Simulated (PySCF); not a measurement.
C₆H₇F₂O (doublet state).
Structure used (GFN2-xTB), in Å, numbered top down from 1:
```xyz
16
C6H7F2O angstrom
C      2.3178    0.8357   -1.1902
C      1.5788    0.0236   -0.3553
C      2.0966   -1.0594    0.3172
O      0.2368    0.3502   -0.2781
C     -0.4526    0.0299    0.8359
C     -1.7841    0.0189    0.8506
F     -2.4037   -0.2256    2.0327
C     -2.6969    0.2560   -0.3083
F     -2.9300   -0.9110   -1.0075
H      1.8539    1.6616   -1.6939
H      3.3545    0.6329   -1.3705
H      3.1425   -1.2822    0.2375
H      1.4842   -1.7233    0.8978
H      0.1059   -0.1673    1.7437
H     -3.6715    0.6139    0.0362
H     -2.2398    0.9550   -1.0146
```

The hyperfine couplings belong to this conformer and change with its torsions.

As a line formula: `[CH2]C(=C)O/C=C(/F)CF` [radical].

Computed with UKS B3LYP, pcH-1 on C F H O, non-relativistic, mean-field spin-orbit, GIAO in PySCF 2.14.0. One conformer (not necessarily the lowest) at the GFN2-xTB geometry, without solvent, vibrations or thermal averaging. Couplings are sensitive to structure, and on GFN2-xTB geometries they can be far from those on DFT ones. No stability test was run, so a lower SCF solution isn't excluded. ⟨S²⟩ is 0.778 where a pure state has 0.75.

Q: Where do the isotropic ENDOR lines of F9, F7, H10, H11, H13 and H12 fall at 1215.6 mT, to first order?

A: For S = 1/2 in fast tumbling each set of equivalent nuclei gives two lines, ν± = |νn ± a/2| to first order, with νn = g_N μN B/h and μN/h = 7.62259 MHz/T.

| nuclei | isotope | g_N | νn (MHz) | a_iso (MHz) | lower line (MHz) | upper line (MHz) |
| --- | --- | --- | --- | --- | --- | --- |
| F9 | 19F | 5.2577 | 48.72 | -3.11 | 47.16 | 50.27 |
| F7 | 19F | 5.2577 | 48.72 | -1.05 | 48.19 | 49.24 |
| H10 | 1H | 5.5857 | 51.76 | -44.18 | 29.67 | 73.85 |
| H11 | 1H | 5.5857 | 51.76 | -42.12 | 30.70 | 72.82 |
| H13 | 1H | 5.5857 | 51.76 | -40.40 | 31.56 | 71.96 |
| H12 | 1H | 5.5857 | 51.76 | -38.49 | 32.51 | 71.00 |

Q: Which pairs are centred on the nuclear Larmor frequency, and which on half the coupling?

A: Centred on νn, since |a| < 2νn: F9, F7, H10, H11, H13 and H12. No pair has |a| > 2νn.

Q: At what field would the lower line of H13 fall to zero frequency?

A: Where νn = |a|/2, that is B = 20.20 MHz/(5.5857 × 7.62259 MHz/T) = 474 mT, as far as first order holds there.

H10 and H11 aren't averaged: C1 is flat or nearly so (angle sum 360°), and its turn about the short C1–C2 bond (1.38 Å) is taken as slow.

The largest Mulliken spin populations are on C1 (+0.72), C3 (+0.65) and C2 (-0.24). The angles at C1 add up to 360.0°, so it is planar; its axial dipolar tensor and the negative couplings of its protons fit spin in a p orbital normal to that plane.

Time and hardware: the PySCF run behind this (16 atoms in its input) took 69 s of wall time on one thread of Arm Neoverse V2, with a peak memory of 0.97 GiB. The host was shared with other jobs.
